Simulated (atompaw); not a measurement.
**praseodymium (Pr): PAW (atompaw) pseudisation with PBE, scalar-relativistic reference atom.**

atompaw 4.2.0.5 was run on this input:

```
Pr 59
GGA-PBE scalarrelativistic loggrid 2001 logderivrange -5 5 251
6 6 5 4 0 0
6 0 1
6 1 1
5 2 0
4 3 3
0 0 0
c
c
c
c
v
v
c
c
c
v
v
c
c
v
v
3
3.00 2.60 2.20 2.65
n
n
y
2.85
n
y
3.55
n
custom polynom2 7 10 vanderbiltortho gaussian
bessel
1.95
2.05
3.00
3.00
3.00
3.00
0.80
0.80
PWSCFOUT
UPFDX 0.0125d0 UPFXMIN -7.d0 UPFZMESH 59.d0
END
```

Command:

```bash
atompaw < Pr.input > Pr.log
```

Output (summary file):

```
[... start of the log left out ...]
         rc =    3.0171456802732606
        irc =         1514
   rc_shape =    2.6018886280321869
    rc_vloc =    2.2137802219011222
    rc_core =    2.6549597491707320
   Vloc: truncated form - Vps(r)=A.sin(qr)/r for r<rc
   Projector type: improved polynomial pseudization + Vanderbilt ortho.
   Gaussian compensation charge shape with gausstol =   1.0000E-04

 Number of basis functions     8
 No.   n  nodes  l      Energy         Cp coeff         Occ
  1    5    4    0   -0.2955485E+01 -0.1459765E+02  0.2000000E+01
  2    6    5    0   -0.3013367E+00  0.4300537E+02  0.1000000E+01
  3    5    3    1   -0.1664336E+01  0.5523332E+01  0.6000000E+01
  4    6    4    1   -0.1306432E+00 -0.5071269E+02  0.1000000E+01
  5    5    2    2   -0.2137855E+00  0.1157585E+02  0.0000000E+00
  6  999    3    2    0.2850000E+01 -0.1237357E+01  0.0000000E+00
  7    4    0    3   -0.1749676E+00 -0.3821271E+00  0.3000000E+01
  8  999    1    3    0.3550000E+01 -0.3254292E-01  0.0000000E+00

 Eigenvalues of overlap operator (in the basis of projectors):
    1       -4.87915181E-04
    2        2.71351013E-01
    3        1.44451676E+00
    4        3.88086495E+00
    5        1.74735779E+01
    6        3.66268482E+01
    7        6.87902784E+03
    8        7.59518184E+03

The overlap operator has at least one negative eigenvalue!
It might be not positive definite...
Program is stopping.
This probably means that your projectors are too similar
or that your PAW basis is incomplete.
Advice: try to change your input parameters (f.i. : reference energies).
```

The run stopped because the overlap operator built from these waves and projectors is not positive definite.

The run took about 14 s on one core of a shared server CPU.
